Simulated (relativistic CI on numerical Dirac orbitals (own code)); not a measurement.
Radial parameters of Bh⁶⁹⁺

Method of calculation: Dirac-Coulomb-Breit CI, KLI orbitals optimised for each configuration, QED by a radiative potential, unscaled Slater integrals (own radial code, finite nucleus).

Slater integrals F^k, G^k are unscaled and averaged over j, outside the closed core [Ar] 3d10; ζ comes from projecting the Hamiltonian with its Breit term on Σ l·s of the shell.

- 4s2 4p6 4d2: F^2(4d,4d) = 401070, F^4(4d,4d) = 273270, ζ(4d) = 416080 cm⁻¹; <r>(4d) = 0.2467, <r^2>(4d) = 0.06983 (bohr units).
- 4s2 4p6 4d 4f: ζ(4d) = 415730, F^2(4d,4f) = 406950, F^4(4d,4f) = 262850, G^1(4d,4f) = 381550, G^3(4d,4f) = 273360, G^5(4d,4f) = 204050, ζ(4f) = 93229 cm⁻¹; <r>(4d) = 0.2469, <r^2>(4d) = 0.06991, <r>(4f) = 0.2245, <r^2>(4f) = 0.05667 (bohr units).
- 4s2 4p5 4d3: ζ(4p) = 3.7582e+06, F^2(4d,4d) = 401040, F^4(4d,4d) = 273250, F^2(4p,4d) = 399460, G^1(4p,4d) = 487110, G^3(4p,4d) = 312550, ζ(4d) = 415320 cm⁻¹; <r>(4p) = 0.2453, <r^2>(4p) = 0.06872, <r>(4d) = 0.2467, <r^2>(4d) = 0.06983 (bohr units).

(1) Give the Racah parameters of the d shell in 4s2 4p6 4d2.

Averages of the first 10 configurations, taken without configuration mixing, which lowers the lowest level and can move excited configurations by several eV; other configurations of the list can lie among them:

| Configuration | Parity | States | Average energy above the lowest level (eV) |
| --- | --- | --- | --- |
| 4s2 4p6 4d2 | even | 45 | 162.2 |
| 4s2 4p6 4d 4f | odd | 140 | 577.6 |
| 4s2 4p5 4d3 | odd | 720 | 770.5 |
| 4s2 4p5 4d2 4f | even | 3780 | 1182.0 |
| 4s 4p6 4d3 | even | 240 | 1460.2 |
| 4s 4p6 4d2 4f | odd | 1260 | 1871.7 |
| 4s2 4p6 4f 5s | odd | 28 | 1930.1 |
| 4s2 4p6 4d 5s | even | 20 | 1515.9 |
| 4s2 4p6 4d 5p | odd | 60 | 1826.3 |
| 4s2 4p6 4f2 | even | 91 | 997.9 |

## Answers

(1) B = F²/49 − 5F⁴/441 = 5087 cm⁻¹ and C = 35F⁴/441 = 21688 cm⁻¹.

The run behind this took 1.3 s on one thread of Arm Neoverse V2. The host was shared with other jobs.
